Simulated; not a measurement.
Ideal-gas functions of C₂H₅FSi, SMILES `FC1C[SiH2]1` at 500 K and 1 bar, from a frequency run at PBE0-D4/def2-TZVP.

Molar mass 76.15 g/mol, point group C1 (symmetry number 1), electronic degeneracy 1, moments of inertia 42.851, 114.216, 136.039 u Å². Harmonic wavenumbers (cm⁻¹, unscaled): 209, 373, 460, 527, 614, 660, 706, 778, 882, 911, 965, 1027, 1123, 1163, 1351, 1409, 2259, 2289, 3129, 3138, 3214.

Use S(trans) = R[1.5 ln M + 2.5 ln T − 1.1517]; rotational temperatures θ = 24.2544 K / I; S(rot) = R[ln(√π/σ · √(T³/θAθBθC)) + 1.5]; for each mode x = 1.438777 ν̃/T, S = R[x/(eˣ − 1) − ln(1 − e⁻ˣ)] and H = RT x/(eˣ − 1); 1 cm⁻¹ = 0.0119627 kJ/mol; R = 8.31446 J/(mol·K).

By hand: the entropy, in J/(mol·K).

Translation 173.6. Rotation: θ = 0.566, 0.2124, 0.1783 K, giving 110.7. Vibration, mode by mode: 12.67, 8.11, 6.56, 5.61, 4.59, 4.13, 3.72, 3.16, 2.50, 2.34, 2.07, 1.79, 1.44, 1.31, 0.85, 0.74, 0.09, 0.09, 0.01, 0.01, 0.01, in all 61.8. Electronic 0.0. Sum 346.1 J/(mol·K).

By hand: H − E and G − E in kJ/mol, counted from the electronic energy.

Zero-point energy ½ × 27187 × 0.0119627 = 162.6; thermal vibration 19.4; translation, rotation and pV give 4 RT = 16.6. H − E = 198.6 kJ/mol, and G − E = 198.6 − 500 × 346.1/1000 = 25.5 kJ/mol.

Vibration gives 18 % of the entropy. The sum counts one conformer and one mirror image; others add a mixing term.

Wall times of runs on this molecule (9 atoms): PBE0-D4/def2-TZVP relaxation, 26 s; PBE0-D4/def2-TZVP vibrational analysis, 2 min. They ran on 2 threads of Arm Neoverse V1. The hosts were shared, so the times are rough. The program was a development build.
